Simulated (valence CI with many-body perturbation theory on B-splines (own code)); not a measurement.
Which ion has this spectrum?

A relativistic CI+MBPT calculation for an atom or ion with 14 electrons gives these levels (Ry):

```tsv
J	Parity	E	g
0	even	0.000	
1	even	45.031	1.49
2	even	45.801	1.15
2	odd	60.068	1.50
1	odd	62.280	1.05
2	odd	63.740	0.75
1	odd	67.686	0.89
2	odd	75.612	1.28
3	odd	75.757	1.10
1	even	79.156	0.45
2	even	79.800	1.11
3	even	90.621	1.33
2	even	91.450	1.30
2	even	91.827	1.04
```

The energies are calculated, and their last digits are not significant.

Problem. Which is it?
A. Bi69+
B. Pb68+
C. Po70+
D. Rn72+

Solution. A. Bi69+, ground level (3s^2 3p1/2^2) J=0.

Cost: the run behind this needed 1.9 min of wall time on one thread of Arm Neoverse V1. The host was shared with other jobs.
